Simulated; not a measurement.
Reactions of BF2H4NSi (`N[SiH2]B(F)F`).

Isolated molecules relaxed with PBE0-D4/def2-TZVP; ΔE leaves out vibrations. CCSD(T)/CBS is the MP2 limit (def2-TZVPP, def2-QZVPP) plus CCSD(T) − MP2 in def2-TZVPP, frozen cores. This one scheme is used for every species. One conformer a species, not always the lowest.

**Question.** Order these by ΔE at CCSD(T)/CBS, lowest first. (Estimate.)
A. `N[SiH2]B(F)F` + `CC=O` → `O=CCB(F)F` + `N[SiH3]`
B. `N[SiH2]B(F)F` → `FB(F)N[SiH3]`
C. `N[SiH2]B(F)F` + `[SiH3]S` → `N[SiH2]S[SiH3]` + `FBF`
D. `N[SiH2]B(F)F` + H₂ → `FB(F)[SiH3]` + NH₃
E. `N[SiH2]B(F)F` + CH₃SH → `CSB(F)F` + `N[SiH3]`
F. `N[SiH2]B(F)F` + `CCO` → `CCOB(F)F` + `N[SiH3]`
G. `N[SiH2]B(F)F` + H₂O → `O[SiH2]B(F)F` + NH₃
H. `N[SiH2]B(F)F` + CH₄ → `C[SiH2]B(F)F` + NH₃

**Answer.** F (-159.5 kJ/mol), B (-139.7 kJ/mol), C (-106.1 kJ/mol), E (-90.0 kJ/mol), G (-39.9 kJ/mol), A (-31.4 kJ/mol), D (+18.0 kJ/mol), H (+44.8 kJ/mol).

Largest T1 diagnostic: 0.014, for `O=CCB(F)F`.

Wall-clock times of runs on species here: PBE0-D4/def2-TZVP vibrational analysis (16 runs), 0.15 s to 4.2 min each. They ran on 2 to 4 threads of various AMD EPYC, Arm Neoverse and Intel Xeon processors (where recorded), plus one NVIDIA H100 GPU for one of the runs. Some shared hosts and GPUs; development build.
